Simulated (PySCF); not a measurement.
These compounds are isomers of formula C₅H₈F₃OP.

A. `C[P@]1(=O)C[C@H](C(F)(F)F)C1`
B. `C[C@H]1C[P@](=O)(C(F)(F)F)C1`
C. SMILES C[P@@]1(=O)CC[C@H]1C(F)(F)F

Spectrum 1. 13C{1H} NMR (computed): δ 131.7 (C), 47.8 (CH2), 25.9 (CH3), 20.0 (CH).

Spectrum 2. 13C{1H} NMR (computed): δ 134.4 (C), 59.1 (CH), 38.3 (CH2), 17.7 (CH3), 12.1 (CH2).

Spectrum 3. 13C{1H} NMR (computed): δ 137.9 (C), 41.3 (CH2), 30.6 (CH), 20.7 (CH3).

[PySCF 2.14.0 with density-fitted response routines: GFN2-xTB geometry; GIAO PBE0/pcSseg-1 shieldings; single conformer; no solvent model; averaged over atoms made equivalent by symmetry, fast rotation or ring inversion; non-relativistic Hamiltonian]

Chemical shifts δ = σref − σ; 13C against TMS, all at this level. Splittings of carbon signals by F and P are missing where no couplings were computed. Shifts are as computed. Against solution values, carbons near 30 ppm lie about +3 ppm off and those near 130 ppm about +5 ppm. Of 1211 compounds with measured shifts, 218 miss one by over three times the rms of a fit or turn the order of signals round; such compounds aren't used in these exercises.

Problem. Match each spectrum to its structure.

Solution. 1–B, 2–C, 3–A.

- Spectrum 1 (B): 4 13C signals; δC 131.7 is a CF3 carbon; δC 25.9 is a methyl carbon.
- Spectrum 2 (C): 5 13C signals; δC 134.4 is a CF3 carbon; δC 12.1 is an sp3 CH2 in a ring.
- Spectrum 3 (A): 4 13C signals; δC 137.9 is a CF3 carbon; δC 30.6 is an sp3 CH in a ring.

Timing: 3 timed runs behind this (PBE0/pcSseg-1 NMR shielding; inputs of 18 atoms) took 42 s to 1.9 min of wall time each, on one thread of Arm Neoverse V1 or Arm Neoverse V2 (where recorded). Some hosts were shared, so the times are rough.
